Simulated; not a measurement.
Reaction (formal exchange of groups at a Ga–Al bond): `[CH3][Al]([Cl])[GaH2]` + `COCI` → `CO[CH2][GaH2]` + `[CH3][Al]([Cl])[I]`

Gas-phase electronic energies from the program, PBE0-D4/def2-TZVP geometries. CCSD(T)/CBS adds triple-zeta CCSD(T) − MP2 to the extrapolated MP2 energy (def2 sets, frozen cores). Functionals use def2-TZVPP. B3LYP here is the variant with VWN-RPA as its local correlation; programs differ in this. HSE06 is defined as in plane-wave codes. Elements past krypton have def2 core potentials. For Ga, I outer-core shells are correlated without core-valence functions, which leaves a few kJ/mol of doubt a bond. Scalar relativity is left out up to krypton. Each species was taken in one conformer, which may not be the lowest.

`[CH3][Al]([Cl])[GaH2]`:

```xyz
9

C    -1.733    0.521   -0.077
Al    0.185    0.416   -0.388
Cl    0.975    1.832   -1.756
Ga    1.919   -1.136    0.561
H    -2.090   -0.211    0.652
H    -2.006    1.519    0.279
H    -2.276    0.360   -1.014
H     2.298   -2.503   -0.130
H     2.728   -0.798    1.874
```

`COCI`:

```xyz
9

C     0.984   -0.668    0.243
O     0.055    0.214    0.835
C    -1.010    0.522    0.057
I    -0.527    1.867   -1.630
H     0.492   -1.590   -0.087
H     1.727   -0.902    1.003
H     1.469   -0.192   -0.615
H    -1.730    1.089    0.637
H    -1.459   -0.340   -0.442
```

`CO[CH2][GaH2]`:

```xyz
11

C    -0.645    1.179    1.224
O    -0.541    0.459    0.025
C     0.551   -0.447    0.012
Ga    0.325   -1.224   -1.808
H    -1.504    1.845    1.141
H    -0.793    0.504    2.079
H     0.258    1.777    1.406
H     0.455   -1.182    0.825
H     1.501    0.087    0.153
H     0.954   -0.492   -3.048
H    -0.562   -2.506   -2.009
```

`[CH3][Al]([Cl])[I]`:

```xyz
7

C    -0.478   -0.596    0.653
Al    0.454    0.588   -0.556
Cl    1.360    2.336    0.155
I     0.647    0.145   -2.973
H    -0.900   -1.457    0.133
H     0.204   -0.955    1.430
H    -1.287   -0.060    1.157
```

```tsv
level	ΔE (kJ/mol)	difference from CCSD(T)/CBS
PBE-D4	-108.4	25.0
revPBE-D4	-108.7	24.7
BLYP-D4	-109.2	24.2
r2SCAN-D4	-124.6	8.8
B97M-V	-123.0	10.4
PBE0-D4	-122.4	11.0
B3LYP-D4	-121.0	12.4
r2SCANh-D4	-128.2	5.2
r2SCAN0-D4	-133.1	0.3
HSE06-D4	-122.1	11.3
BHLYP-D4	-135.3	-1.9
CAM-B3LYP-D4	-132.0	1.4
ωB97X-V	-134.2	-0.8
ωB97M-V	-136.1	-2.7
B2PLYP	-129.8	3.6
PBE-QIDH	-137.0	-3.6
BLYP	-109.2	24.2
r2SCAN	-124.4	9.0
PBE0	-122.2	11.2
B3LYP	-120.9	12.5
r2SCANh	-128.0	5.4
r2SCAN0	-133.0	0.4
HSE06	-122.0	11.4
BHLYP	-135.1	-1.7
CAM-B3LYP	-131.8	1.6
LC-ωPBE	-140.8	-7.4
RPA@PBE/def2-TZVPP	-126.3	7.1
HF/def2-SVP	-159.0	-25.6
MP2/def2-SVP	-155.0	-21.6
CCSD/def2-SVP	-147.8	-14.4
CCSD(T)/def2-SVP	-143.8	-10.4
MP2/def2-TZVPP	-144.2	-10.8
SCS-MP2/def2-TZVPP	-140.4	-7.0
CCSD/def2-TZVPP	-136.7	-3.3
CCSD(T)/def2-TZVPP	-132.5	0.9
MP2/def2-QZVPP	-144.6	-11.2
SCS-MP2/def2-QZVPP	-141.3	-7.9
HF/CBS(def2)	-147.5	-14.1
MP2/CBS(def2)	-145.2	-11.8
CCSD/CBS(def2)	-137.7	-4.3
CCSD(T)/CBS	-133.4	0
```

Largest T1 diagnostic among the species: 0.012.

From BLYP to BHLYP (50 % exact exchange), in def2-TZVPP and without D4, ΔE moves by −25.9 kJ/mol. In def2-TZVPP, CCSD(T) changes the Hartree–Fock value by +15.5 kJ/mol (the triples alone add +4.2 kJ/mol) and MP2 changes it by +3.8 kJ/mol.

CCSD(T)/CBS has its own doubt, a few kJ/mol and more with outer-core shells, so smaller differences from it don't rank the levels.

Wall-clock times of runs on species here (7 to 11 atoms): BLYP-D4/def2-TZVPP single point (4 runs), 1.6 to 3 s each on 2 to 4 threads; PBE0-D4/def2-TZVPP single point (4 runs), 2.2 to 5.5 s each on 2 to 4 threads; B3LYP-D4/def2-TZVPP single point (4 runs), 3.5 to 7.5 s each on 2 to 4 threads; CCSD(T)/def2-SVP single point (4 runs), 4.7 to 7.5 s each on 2 to 4 threads; MP2/def2-QZVPP single point (3 runs), 17 to 24 s each on 2 to 4 threads; CCSD(T)/def2-TZVPP single point (4 runs), 7.5 s to 2.7 min each on 2 to 4 threads, plus one NVIDIA H100 GPU for one of the runs. They ran on AMD EPYC 7R13 or Arm Neoverse V1 (where recorded). Some hosts and some GPUs were shared, so the times are rough. The program was a development build.
